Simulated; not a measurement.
All-electron atom: the actinium ion Ac4+ in [Xe] 4f14 5d9.5 6s2 6p5 7p0.5 (fractional occupations, a model configuration).

Method: Dirac Kohn-Sham, XLYP, spin-unpolarised, spherical densities, point nucleus; open shells fill j = l - 1/2 first; computed with a radial shooting solver on a logarithmic mesh with Libxc functionals.

Energy parts (hartree):
part                       energy
total                 -25784.0394
kinetic                31104.3287
electron-nucleus      -65993.2682
Hartree                 9556.5725
exchange-correlation    -451.6723

Orbitals (lengths in bohr, moments of r in powers of bohr; r(90%) holds 90 % of the orbital's charge):
[
 {"orbital": "1s1/2", "occ.": "2", "eigenvalue (hartree)": "-3930.283", "r(90%)": "0.0264", "<r>": "0.01431"},
 {"orbital": "2s1/2", "occ.": "2", "eigenvalue (hartree)": "-726.0257", "r(90%)": "0.0938", "<r>": "0.05940"},
 {"orbital": "2p1/2", "occ.": "2", "eigenvalue (hartree)": "-699.2337", "r(90%)": "0.0815", "<r>": "0.04832"},
 {"orbital": "2p3/2", "occ.": "4", "eigenvalue (hartree)": "-579.7040", "r(90%)": "0.0945", "<r>": "0.05814"},
 {"orbital": "3s1/2", "occ.": "2", "eigenvalue (hartree)": "-182.1476", "r(90%)": "0.228", "<r>": "0.1545"},
 {"orbital": "3p1/2", "occ.": "2", "eigenvalue (hartree)": "-170.0188", "r(90%)": "0.220", "<r>": "0.1455"},
 {"orbital": "3p3/2", "occ.": "4", "eigenvalue (hartree)": "-142.7234", "r(90%)": "0.244", "<r>": "0.1632"},
 {"orbital": "3d3/2", "occ.": "4", "eigenvalue (hartree)": "-123.3454", "r(90%)": "0.219", "<r>": "0.1410"},
 {"orbital": "3d5/2", "occ.": "6", "eigenvalue (hartree)": "-117.7174", "r(90%)": "0.226", "<r>": "0.1463"},
 {"orbital": "4s1/2", "occ.": "2", "eigenvalue (hartree)": "-46.38678", "r(90%)": "0.484", "<r>": "0.3374"},
 {"orbital": "4p1/2", "occ.": "2", "eigenvalue (hartree)": "-40.98706", "r(90%)": "0.488", "<r>": "0.3365"},
 {"orbital": "4p3/2", "occ.": "4", "eigenvalue (hartree)": "-33.99301", "r(90%)": "0.538", "<r>": "0.3724"},
 {"orbital": "4d3/2", "occ.": "4", "eigenvalue (hartree)": "-25.34227", "r(90%)": "0.550", "<r>": "0.3709"},
 {"orbital": "4d5/2", "occ.": "6", "eigenvalue (hartree)": "-24.04640", "r(90%)": "0.566", "<r>": "0.3819"},
 {"orbital": "4f5/2", "occ.": "6", "eigenvalue (hartree)": "-12.70944", "r(90%)": "0.586", "<r>": "0.3759"},
 {"orbital": "4f7/2", "occ.": "8", "eigenvalue (hartree)": "-12.38293", "r(90%)": "0.594", "<r>": "0.3815"},
 {"orbital": "5s1/2", "occ.": "2", "eigenvalue (hartree)": "-11.11471", "r(90%)": "1.01", "<r>": "0.7133"},
 {"orbital": "5p1/2", "occ.": "2", "eigenvalue (hartree)": "-9.07990", "r(90%)": "1.06", "<r>": "0.7459"},
 {"orbital": "5p3/2", "occ.": "4", "eigenvalue (hartree)": "-7.49840", "r(90%)": "1.18", "<r>": "0.8250"},
 {"orbital": "5d3/2", "occ.": "4", "eigenvalue (hartree)": "-4.52929", "r(90%)": "1.37", "<r>": "0.9367"},
 {"orbital": "5d5/2", "occ.": "5.5", "eigenvalue (hartree)": "-4.29756", "r(90%)": "1.41", "<r>": "0.9650"},
 {"orbital": "6s1/2", "occ.": "2", "eigenvalue (hartree)": "-2.83382", "r(90%)": "2.19", "<r>": "1.551"},
 {"orbital": "6p1/2", "occ.": "2", "eigenvalue (hartree)": "-2.23391", "r(90%)": "2.44", "<r>": "1.713"},
 {"orbital": "6p3/2", "occ.": "3", "eigenvalue (hartree)": "-1.94284", "r(90%)": "2.69", "<r>": "1.897"},
 {"orbital": "6d3/2", "occ.": "0", "eigenvalue (hartree)": "-1.19997", "r(90%)": "3.53", "<r>": "2.450"},
 {"orbital": "6d5/2", "occ.": "0", "eigenvalue (hartree)": "-1.16770", "r(90%)": "3.62", "<r>": "2.515"},
 {"orbital": "7s1/2", "occ.": "0", "eigenvalue (hartree)": "-1.09773", "r(90%)": "4.47", "<r>": "3.206"},
 {"orbital": "7p1/2", "occ.": "0.5", "eigenvalue (hartree)": "-0.91608", "r(90%)": "5.01", "<r>": "3.588"},
 {"orbital": "7p3/2", "occ.": "0", "eigenvalue (hartree)": "-0.84236", "r(90%)": "5.40", "<r>": "3.875"}
]

The highest occupied level is 7p1/2 at -24.928 eV. The configuration is held as typed, so some empty levels lie below it. Summed over all electrons, <r^2> = 51.98 bohr^2, which gives a Langevin (diamagnetic) susceptibility term of -41.2 x 10^-6 cm^3/mol. The density falls to 0.001 e/bohr^3 at r = 4.03 bohr.

Run time: the run behind this took 0.2 s of wall time on one thread (processor not recorded).
